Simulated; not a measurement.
Values are calculated unless marked as measured or tabulated.
Zr3+, 37 electrons, occupied as [Ar] 3d10 4s2 4p5 4d1 5d1 (not the ground configuration). Code: a radial shooting solver on a logarithmic mesh with Libxc functionals. Model: scalar-relativistic Kohn-Sham, r2SCAN, spin-polarised, spherical densities, finite nucleus; open shells are filled with parallel spins first (spin-orbit coupling, left out, can overturn this in heavy ions); meta-GGA in the generalised Kohn-Sham scheme; Fermi nuclear charge, rms radius 4.2694 fm.

Unscreened Slater integrals over Kohn-Sham orbitals (hartree). They are taken over the spin-up orbitals.

integral      value
F0(5d,5d)   0.20901
F2(5d,5d)   0.11345
F4(5d,5d)  0.078207
F0(5d,4d)   0.26414
F2(5d,4d)  0.068997
F4(5d,4d)  0.032722
G0(5d,4d)  0.018607
G2(5d,4d)  0.023218
G4(5d,4d)  0.018999
F0(5d,4p)   0.27269
F2(5d,4p)  0.057912
G1(5d,4p)  0.032735
G3(5d,4p)  0.023380
F0(5d,4s)   0.27561
G2(5d,4s)  0.029856
F0(4d,4d)   0.53405
F2(4d,4d)   0.27421
F4(4d,4d)   0.18131
F0(4d,4p)   0.59548
F2(4d,4p)   0.29743
G1(4d,4p)   0.36978
G3(4d,4p)   0.22756
F0(4d,4s)   0.61481
G2(4d,4s)   0.26659
F0(4p,4p)   0.68714
F2(4p,4p)   0.36513
F0(4p,4s)   0.71871
G1(4p,4s)   0.49021
F0(4s,4s)   0.75602

Derived for the open shells (J is the average intra-shell exchange parameter used in DFT+U). 4p: J = F2/5 = 0.07303 hartree. 4d: Racah B = F2/49 - 5 F4/441 = 0.003540 hartree, C = 35 F4/441 = 0.01439 hartree, C/B = 4.06, F4/F2 = 0.661, J = (F2 + F4)/14 = 0.03254 hartree. 5d: Racah B = F2/49 - 5 F4/441 = 0.001429 hartree, C = 35 F4/441 = 0.006207 hartree, C/B = 4.34, F4/F2 = 0.689, J = (F2 + F4)/14 = 0.01369 hartree.

Timing: the calculation behind this took 0.2 s (wall time) on one thread (processor not recorded).
